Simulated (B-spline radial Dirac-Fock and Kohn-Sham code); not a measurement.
These are calculated numbers from an atomic code on a B-spline grid; the model is independent-particle rates on relativistic LDA orbitals of the hole state (multipoles up to L = 3, Coulomb Auger matrix elements, transition energies from Dirac-Fock). Free neutral atoms.

Question: Order these holes by fluorescence yield, smallest first.
A. Yb L3 (2p3/2)
B. B K (1s)
C. Au K (1s)
D. Md M4 (3d3/2)
E. Xe L3 (2p3/2)

Answer: B (0.000834), D (0.0686), E (0.0929), A (0.221), C (0.967).
